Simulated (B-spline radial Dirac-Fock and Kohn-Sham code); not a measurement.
**The N6-O45O45 Auger spectrum of Lr³⁺**

System: the Lr³⁺ ion, [Rn] 5f14.

The computed values come from an atomic code on a B-spline grid: multi-electron Dirac-Fock with separately optimised hole states, Breit and Lamb-shift corrections added in first order. The two-hole levels come from diagonalising the Coulomb interaction among the jj configurations; intensities are independent-particle Coulomb rates. Kinetic energies are from the vacuum level. Correlation energy is missing from these numbers.

| kinetic energy (eV) | J | leading jj holes (weight) | leading LS term (weight) | intensity (%) |
| --- | --- | --- | --- | --- |
| 261.4 | 0 | O4O4 (0.98) | ¹S0 (0.52) | 1.9 |
| 267.9 | 2 | O4O4 (0.99) | ³F2 (0.59) | 21.0 |
| 282.5 | 4 | O4O5 (0.99) | ¹G4 (0.87) | 50.6 |
| 283.0 | 1 | O4O5 (1.00) | ³P1 (1.00) | 0.0 |
| 284.1 | 2 | O4O5 (0.99) | ³P2 (0.51) | 2.6 |
| 286.5 | 3 | O4O5 (1.00) | ³F3 (1.00) | 9.7 |
| 296.0 | 0 | O5O5 (0.98) | ³P0 (0.52) | 0.3 |
| 301.0 | 2 | O5O5 (1.00) | ¹D2 (0.49) | 8.3 |
| 303.3 | 4 | O5O5 (0.99) | ³F4 (0.87) | 5.6 |

The strongest line, by its leading LS label ¹G4, lies at 282.5 eV. The mean weight of the leading component is 0.99 in jj and 0.71 in LS coupling, so jj labels describe these levels better.
